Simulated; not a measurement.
```yaml
crystal:
  periodic: [false, false, false]
  atoms:
    - {symbol: C, position_ang: [-2.130356, 0.406548, -0.189896]}
    - {symbol: O, position_ang: [-0.852204, -0.175968, -0.233083]}
    - {symbol: W, position_ang: [0.932358, 0.303774, 0.030586]}
    - {symbol: N, position_ang: [2.025540, -1.292012, 0.216831]}
    - {symbol: O, position_ang: [1.495030, 1.201976, -1.311662]}
    - {symbol: O, position_ang: [1.058485, 1.241652, 1.454279]}
    - {symbol: H, position_ang: [-2.278208, 1.059125, -1.054799]}
    - {symbol: H, position_ang: [-2.259201, 0.988768, 0.726990]}
    - {symbol: H, position_ang: [-2.876262, -0.390752, -0.214923]}
    - {symbol: H, position_ang: [2.585221, -1.668290, -0.533395]}
    - {symbol: H, position_ang: [2.299589, -1.674800, 1.109081]}
basis:
  gaussian: {orbitals: def2-mTZVPP, fitting: {mean_field: cc-pVTZ-jkfit}}
total_charge: 1
magnetization: {spin_polarized: true, initial_magnetization: 1}
hamiltonian: {xc: {name: B97}}
output: {forces: true}
```

```sh
$ dft run in.yaml --threads 2 --pin off --events-out ev --progress --plain --max-ram 31744MiB --backend cpu
```

It prints (some lines left out):

```
Functional definition: B97
Error: <dir> the basis set cc-pVTZ-JKFIT has no functions for W
```
